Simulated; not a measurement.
Compare A (`[CH3][Ga]([SH])[CH2]F`) with its isomer B (`C[S][Ga]([CH3])[F]`).

Calculated with an electronic-structure code (gas phase, PBE0-D4/def2-TZVP geometries, no zero-point term in ΔE). CCSD(T)/CBS is the MP2 limit (def2-TZVPP, def2-QZVPP) plus CCSD(T) − MP2 in def2-TZVPP, frozen cores. DFT in def2-TZVPP. B3LYP here is the variant with VWN-RPA as its local correlation; programs differ in this. For Ga outer-core shells are correlated without core-valence functions, which leaves a few kJ/mol of doubt a bond. Scalar relativity is left out up to krypton. Each species was taken in one conformer, which may not be the lowest.

Problem. Which isomer does CCSD(T)/CBS put lower? Give the gap. (Best estimate.)

Solution. The calculation gave: B, by 36.9 kcal/mol.

Problem. Give E(B) − E(A) in kcal/mol with B2PLYP, ωB97M-V, B3LYP-D4, PBE-D4, HF/def2-TZVPP, B3LYP, MP2/def2-TZVPP. (Estimate.)

Solution. Computed: B2PLYP -37.2, ωB97M-V -35.9, B3LYP-D4 -36.1, PBE-D4 -35.2, HF/def2-TZVPP -37.4, B3LYP -35.7, MP2/def2-TZVPP -39.0. None reverses the order clearly.

Largest T1 diagnostic: 0.013.

Wall times of runs on species here (11 atoms): PBE-D4/def2-TZVPP single point (2 runs), 1.1 to 2.8 s each; CCSD(T)/def2-TZVPP single point (2 runs), 80 s to 4.8 min each. They ran on 4 threads of AMD EPYC 9R45 or Arm Neoverse V2. The hosts were shared with other jobs. The program was a development build.
